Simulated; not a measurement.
Starting geometry of a relaxation: [WF5(OH)]+, reference geometry (rough parent molecule geometry).

```xyz
8

W     -0.1275     0.2721    -0.0588
F     -0.9098     1.8986    -0.4092
F      1.2781     1.2094     0.7216
F      0.7157     0.4020    -1.7132
F     -1.0337     0.2773     1.5675
F     -1.5991    -0.5326    -0.8664
O      0.6431    -1.3316     0.2908
H      1.0332    -2.1952     0.4677
```
Charge +1, spin multiplicity 2.

### Question
What does the optimisation end at, by PBE0/def2-TZVP with def2 ECPs, unrestricted?

### Answer
After 18 energy evaluations the energy has fallen by 1.77 eV and the intended bonds are there, in a shape that is six-coordinate with largest angles of 180° and 165°, trans F/F, F/F, F/O. The end point (Cs): minimum.

Final geometry:
```xyz
8

W     -0.2047     0.5258    -0.0890
F     -1.0943     2.0066    -0.5060
F      1.2192     1.3032     0.6968
F      0.8130     0.2415    -1.5552
F     -0.8395     0.1245     1.5549
F     -1.4042    -0.6518    -0.7706
O      0.9264    -1.3256     0.4423
H      0.5842    -2.2242     0.2267
```

At the end point <S²> = 0.75. Spin–orbit coupling is left out, which matters for heavy atoms. The multiplicity was held at 2; other spin states were not compared, and one may lie lower. Bonds are judged by distance (1.2 times the sum of covalent radii, 1.32 for bridging hydrogen, 1.5 where pieces are held stiffly; atoms across a flat four-ring of two O, N, S or halogen bridges, and doubly bridged s-block atoms, are not joined).
